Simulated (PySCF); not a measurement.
## Finite-field polarisability of Ag⁻ (silver, charge -1)

[Kr] 4d10 5s2, closed-shell 1S. Calculation: PySCF 2.14, in def2-QZVPPD with the def2 core potential (28 electrons); scalar relativity through the core potential. Frozen: 4s2 4p6. Energy changes in a uniform field (μhartree):

```
axis   F (au)        HF       MP2      CCSD   CCSD(T)
   x  0.00088   -99.833   -40.867   -65.017   -58.679
   x  0.00176  -398.867  -163.906  -259.974  -234.722
```

Derive α along x at CCSD(T) from the two fields.

With ΔE = −αF²/2 − γF⁴/24, α = −(16 ΔE(F) − ΔE(2F))/(6F²) = 151.5 bohr³.

And the mean polarisability at each level?

HF 257.9, MP2 105.5, CCSD 167.9, CCSD(T) 151.5 bohr³.

The polarisability of an anion needs two sets of diffuse s and p functions; this basis lacks them, so these values show the method and not the converged property.
